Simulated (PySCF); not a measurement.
The numbers are results of PBE-D3(BJ)/def2-TZVP // PBE0-D3(BJ)/def2-TZVP (PySCF), not measurements. All species are isolated molecules in the gas phase. One relaxed conformer stands for a flexible species; it need not be the lowest. Excitations are Tamm–Dancoff values on a coarser integration grid. The basis has no diffuse functions, so Rydberg states are missing or too high.

Reference species (SMILES): `C=C[SiH2]C` (C–C–Si–C torsion 120°) (neutral, multiplicity 1).

- brightest of the four lowest singlets (TDA) = 6.51 eV
- T1 excitation (TDA) = 4.37 eV

Changed species: `C=[Si](C)C`.

Q: Give the shifts of the brightest of the four lowest singlets (TDA) and T1 excitation (TDA).

A: the brightest of the four lowest singlets (TDA) falls by 0.70 eV, to 5.81 eV; the T1 excitation (TDA) falls by 1.26 eV, to 3.11 eV.
